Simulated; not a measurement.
Reactions of C$_{3}$H$_{6}$O$_{2}$Si, SMILES `C=C(O)[SiH2]C=O`.

Program: an electronic-structure code. Geometries: PBE0-D4/def2-TZVP. ΔE: electronic, gas phase. CCSD(T)/CBS adds triple-zeta CCSD(T) − MP2 to the extrapolated MP2 energy (def2 sets, frozen cores). This one scheme is used for every species. DFT in def2-TZVPP. Each species was taken in one conformer, which may not be the lowest.

```csv
reaction,CCSD/CBS(def2) (kJ/mol),PBE0-D4 (kJ/mol),ωB97M-V (kJ/mol),MP2/CBS(def2) (kJ/mol)
`C=C(O)[SiH2]C=O` + `CC(N)O` → `C=C(O)[SiH3]` + `CC(O)NC=O`,-53,-66,-59,-58
`C=C(O)[SiH2]C=O` + `C=CN[SiH3]` → `C=CN([SiH3])C=O` + `C=C(O)[SiH3]`,-52,-62,-56,-61
`C=C(O)[SiH2]C=O` + `NO` → `N[SiH2]C=O` + `C=C(O)O`,-255,-250,-254,-264
`C=C(O)[SiH2]C=O` + `CSCS` → `O=C[SiH2]CS` + `C=C(O)SC`,-13,-17,-17,-16
`C=C(O)[SiH2]C=O` + `COCCO` → `COCCOC=O` + `C=C(O)[SiH3]`,-47,-58,-56,-52
`C=C(O)[SiH2]C=O` + `[SiH3]BCl` → `O=C[SiH2]Cl` + `C=C(O)B[SiH3]`,-34,-35,-34,-36
`C=C(O)[SiH2]C=O` + `CNBO` → `O=C[SiH2]BO` + `C=C(O)NC`,134,117,129,136
```

Question: Give the CCSD(T)/CBS values in the same order. (Best estimate.)

Answer: Computed: -54, -56, -250, -15, -51, -35, 131 kJ/mol.

Largest T1 diagnostic: 0.017, for `O=C[SiH2]BO`.

Wall times of runs on species here: PBE0-D4/def2-TZVP vibrational analysis (12 runs), 9 s to 3.7 min each. They ran on 2 to 4 threads of various AMD EPYC and Arm Neoverse processors (where recorded), plus one NVIDIA H100 GPU for one of the runs. Some shared hosts and GPUs; development build.
